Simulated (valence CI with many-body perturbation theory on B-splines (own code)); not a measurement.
## Level structure of Lr89+

Method: valence CI with perturbative core correlation (CI+MBPT): four valence electrons over a frozen Dirac-Fock core [Ne], a basis of 11 s, 11 p, 10 d, 8 f, 5 g, 2 h functions for each j, with the one-electron correlation potential Σ1, the two-electron term Σ2, the three-electron term Σ3, Breit, model QED; selected CI, second order for the rest, scaled by the run's own slope (own B-spline code, finite nucleus).

The last digits are not significant, and no measured levels were compared; by estimate large intervals hold to a few tenths of a per cent, small ones and those within an open d or f shell to about a per cent. Among the levels kept, up to 660 cm⁻¹ of a level comes from second order outside the variational space, and about a tenth of that is noise between levels of different J, which matters for small intervals.

Levels 136 to 169 of 169, with energies above the lowest level, (3s^2 3p1/2^2) J=0. "Leading %" is the weight of the configuration and term that name the level; weights of strongly mixed levels are sums over their largest components and can fall short. In the jj column 3d3/2^4 stands for four electrons in 3d with j = 3/2. Lifetimes count E1, E2, E3, M1 and M2 decay at the calculated energies, and are blank where another channel may lead or the interval is too uncertain; long ones can be off by a factor of two.

```tsv
No.	Configuration	Term	J	E (Ry)	Leading %	Lifetime	Second component	Leading jj
136	3p³3d	⁵D°	0	483.38	46	14.3 fs	21 % 3p³3d ³P°	3p1/2 3p3/2^2 3d3/2 (85 %)
137	3p³3d	³F°	3	483.91	32	11.5 fs	29 % 3p³3d ³G°	3p1/2 3p3/2^2 3d3/2 (92 %)
138	3p³3d	³G°	4	483.97	40	13.7 fs	32 % 3p³3d ¹G°	3p1/2 3p3/2^2 3d3/2 (81 %)
139	3s3p3d²	⁵D°	1	485.34	26	10.6 fs	14 % 3s3p3d² ⁵F°	3s 3p3/2 3d3/2^2 (69 %)
140	3p³3d	⁵D°	2	485.35	18	11.4 fs	14 % 3s3p3d² ⁵F°	3s 3p3/2 3d3/2^2 (52 %)
141	3s3p²3d	⁵F	5	485.50	65	61.2 fs	35 % 3s3p²3d ³G	3s 3p3/2^2 3d5/2 (100 %)
142	3s3p²3d	³F	4	485.90	50	50.7 fs	37 % 3s3p²3d ⁵D	3s 3p3/2^2 3d5/2 (100 %)
143	3s3p3d²	⁵F°	3	486.02	13	13.7 fs	12 % 3p³3d ³D°	3s 3p3/2 3d3/2^2 (56 %)
144	3p³3d	³F°	2	486.33	61	11.0 fs	16 % 3p³3d ¹D°	3p1/2 3p3/2^2 3d3/2 (87 %)
145	3s3p3d²	⁵D°	0	487.01	63	8.26 fs	20 % 3s3p3d² ³P°	3s 3p3/2 3d3/2^2 (85 %)
146	3s3p3d²	⁵G°	3	487.90	13	7.79 fs	10 % 3s3p3d² ³G°	3s 3p3/2 3d3/2^2 (64 %)
147	3s3p3d²	³F°	4	488.23	23	9.05 fs	22 % 3s3p3d² ³G°	3s 3p3/2 3d3/2^2 (81 %)
148	3p³3d	³P°	1	488.44	16	9.30 fs	16 % 3p³3d ³S°	3p1/2 3p3/2^2 3d3/2 (64 %)
149	3s3p²3d	³P	0	488.55	70	50.0 fs	25 % 3s3p²3d ¹S	3s 3p3/2^2 3d5/2 (99 %)
150	3s3p3d²	⁵F°	2	488.57	13	9.13 fs	11 % 3p³3d ³D°	3s 3p3/2 3d3/2^2 (63 %)
151	3s3p²3d	³P	1	489.27	44	27.0 fs	18 % 3s3p²3d ³S	3s 3p3/2^2 3d5/2 (99 %)
152	3s3p²3d	³D	3	489.41	41	33.0 fs	19 % 3s3p²3d ¹F	3s 3p3/2^2 3d5/2 (99 %)
153	3p³3d	³D°	1	489.58	18	6.78 fs	16 % 3s3p3d² ⁵D°	3p1/2 3p3/2^2 3d3/2 (67 %)
154	3s3p3d²	³P°	2	491.15	23	6.91 fs	13 % 3s3p3d² ⁵P°	3s 3p3/2 3d3/2^2 (67 %)
155	3s3p²3d	³P	2	491.22	34	38.6 fs	29 % 3s3p²3d ³D	3s 3p3/2^2 3d5/2 (99 %)
156	3s3p²3d	³D	3	491.29	73	15.9 fs	6 % 3s3p²3d ³F	3s 3p3/2^2 3d5/2 (99 %)
157	3s3p²3d	³F	4	491.79	60	9.55 fs	17 % 3s3p²3d ¹G	3s 3p3/2^2 3d5/2 (99 %)
158	3s3p3d²	³D°	1	492.37	23	5.53 fs	10 % 3p³3d ³D°	3s 3p3/2 3d3/2^2 (74 %)
159	3s3p3d²	³F°	2	492.38	34	5.21 fs	14 % 3s3p3d² ¹D°	3s 3p3/2 3d3/2^2 (82 %)
160	3s3p²3d	³D	3	492.75	50	11.2 fs	17 % 3s3p²3d ¹F	3s 3p3/2^2 3d5/2 (99 %)
161	3s3p3d²	³G°	3	492.99	29	4.97 fs	12 % 3s3p3d² ¹F°	3s 3p3/2 3d3/2^2 (71 %)
162	3s3p²3d	¹D	2	493.00	45	17.6 fs	29 % 3s3p²3d ³D	3s 3p3/2^2 3d5/2 (99 %)
163	3s3p²3d	¹P	1	494.35	36	10.4 fs	29 % 3s3p²3d ³P	3s 3p3/2^2 3d5/2 (99 %)
164	3s3p²3d	¹D	2	495.65	33	9.48 fs	26 % 3s3p²3d ³P	3s 3p3/2^2 3d5/2 (98 %)
165	3s3p3d²	¹P°	1	496.07	16	4.70 fs	15 % 3s3p3d² ³D°	3s 3p3/2 3d3/2^2 (75 %)
166	3p²3d²	³F	2	506.71	24	17.8 fs	23 % 3p²3d² ⁵G	3p1/2 3p3/2 3d3/2^2 (95 %)
167	3p²3d²	⁵F	1	507.36	50	16.3 fs	35 % 3p²3d² ³D	3p1/2 3p3/2 3d3/2^2 (98 %)
168	3p²3d²	³G	3	507.85	34	15.6 fs	27 % 3p²3d² ⁵G	3p1/2 3p3/2 3d3/2^2 (99 %)
169	3p²3d²	³H	4	508.11	38	16.4 fs	18 % 3p²3d² ¹G	3p1/2 3p3/2 3d3/2^2 (99 %)
```

Time and hardware: a run of the calculation behind this needed 1.9 min of wall time on one thread of Arm Neoverse V2. The host was shared with other jobs, which can slow a run.
